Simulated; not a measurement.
`C[SiH2][AsH]O` + H₂ → `O[AsH][SiH3]` + CH₄  (hydrogenolysis of the Si–C bond)

Isolated molecules relaxed with PBE0-D4/def2-TZVP; ΔE leaves out vibrations. CCSD(T)/CBS is the MP2 limit (def2-TZVPP, def2-QZVPP) plus CCSD(T) − MP2 in def2-TZVPP, frozen cores. This one scheme is used for every species. Functionals use def2-TZVPP. B3LYP here is the variant with VWN-RPA as its local correlation; programs differ in this. For As outer-core shells are correlated without core-valence functions, which leaves a few kJ/mol of doubt a bond. Scalar relativity is left out up to krypton. Each species was taken in one conformer, which may not be the lowest.

```csv
level,ΔE (kcal/mol),difference from CCSD(T)/CBS
PBE-D4,-5.0,0.3
r2SCAN-D4,-5.2,0.1
PBE0-D4,-5.6,-0.3
B3LYP-D4,-6.1,-0.8
ωB97M-V,-5.4,-0.1
PBE,-6.5,-1.2
r2SCAN,-5.6,-0.3
PBE0,-6.9,-1.6
MP2/def2-TZVPP,-4.5,0.8
SCS-MP2/def2-TZVPP,-6.0,-0.7
CCSD/def2-TZVPP,-6.9,-1.6
CCSD(T)/def2-TZVPP,-5.9,-0.6
HF/def2-QZVPP,-11.3,-6.0
MP2/def2-QZVPP,-4.1,1.2
SCS-MP2/def2-QZVPP,-5.7,-0.4
MP2/CBS(def2),-3.8,1.5
CCSD(T)/CBS,-5.3,0
```

Largest T1 diagnostic among the species: 0.012.

The D4 term adds +2.4 kcal/mol with B3LYP and +1.3 kcal/mol with PBE0; it sums over pairs of atoms, weighted by their polarisabilities, and B3LYP, whose exchange is more repulsive, gets the larger term. In def2-TZVPP, CCSD(T) changes the Hartree–Fock value by +5.3 kcal/mol (the triples alone add +1.0 kcal/mol) and MP2 changes it by +6.8 kcal/mol.

CCSD(T)/CBS has its own doubt, a few kJ/mol and more with outer-core shells, so smaller differences from it don't rank the levels.

Wall-clock times of runs on species here (2 to 11 atoms): B97M-V/def2-TZVPP single point (3 runs), 0.15 to 11 s each on 2 threads; PBE0-D4/def2-TZVPP single point (4 runs), 0.05 to 3.5 s each on 2 to 4 threads; wB97M-V/def2-TZVPP single point (4 runs), 0.15 to 13 s each on 2 to 4 threads; CCSD(T)/def2-TZVPP single point (4 runs), 0.1 s to 3.1 min each on 2 to 4 threads. The processor was Arm Neoverse V1 (where recorded). Some hosts were shared with other jobs. The program was a development build.
